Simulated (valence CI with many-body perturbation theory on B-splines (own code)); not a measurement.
**Missing levels of Cm XXV**

Calculated by valence CI with perturbative core correlation (CI+MBPT): four valence electrons over a frozen Dirac-Fock core [Xe] 4f14, radial functions for each j: 9 s, 9 p, 10 d, 8 f, 5 g, 3 h, 1 i, with the one-electron correlation potential Σ1 (screened to all orders), the two-electron term Σ2, the three-electron term Σ3, Breit, model QED; selected single and double excitations, second order for the rest (own B-spline code, finite nucleus).

No measured levels were compared; by estimate terms of the open shell hold to 2 to 4 % of their energy, and close levels can change places. Only levels of the ground parity were solved; by the run's estimate the other parity begins above the list, which can be wrong where configurations are misplaced.

| Level | E (cm⁻¹) |
| --- | --- |
| (5d3/2^4) J=0 | 0.0 |
| (5d3/2^3 5d5/2) J=1 | 95447 |
| (5d3/2^3 5d5/2) J=4 | ? |
| (5d3/2^3 5d5/2) J=2 | 122820 |
| (5d3/2^3 5d5/2) J=3 | 129450 |
| (5d3/2^2 5d5/2^2) J=0 [a] | 208790 |
| (5d3/2^2 5d5/2^2) J=2 [a] | 210280 |
| (5d3/2^2 5d5/2^2) J=4 [a] | ? |
| (5d3/2^2 5d5/2^2) J=3 [a] | 217380 |
| (5d3/2^2 5d5/2^2) J=5 | 227030 |
| (5d3/2^2 5d5/2^2) J=1 | ? |
| (5d3/2^2 5d5/2^2) J=6 | 234320 |
| (5d3/2^2 5d5/2^2) J=3 [b] | 240950 |
| (5d3/2^2 5d5/2^2) J=4 [b] | 242980 |
| (5d3/2^2 5d5/2^2) J=2 [b] | ? |
| (5d3/2^2 5d5/2^2) J=2 [c] | 268500 |
| (5d3/2^2 5d5/2^2) J=4 [c] | 276590 |
| (5d3/2^2 5d5/2^2) J=2 [d] | 298530 |
| (5d3/2^2 5d5/2^2) J=0 [b] | ? |
| (5d3/2 5d5/2^3) J=4 [a] | ? |

Levels are named by their leading jj configuration (3d3/2^4 stands for four electrons in 3d with j = 3/2), which in mixed levels can hold well under half, so a name can repeat and another be missing. Letters in brackets count levels of one name in rising energy.

Q: The levels stand in rising order. What does the calculation give for the missing energies?

A: (5d3/2^3 5d5/2) J=4 120470; (5d3/2^2 5d5/2^2) J=4 [a] 215390; (5d3/2^2 5d5/2^2) J=1 233490; (5d3/2^2 5d5/2^2) J=2 [b] 244690; (5d3/2^2 5d5/2^2) J=0 [b] 325980; (5d3/2 5d5/2^3) J=4 [a] 330090.

Run time: the calculation behind this took 2.7 min of wall time on one thread of Arm Neoverse V2. The host was shared with other jobs.
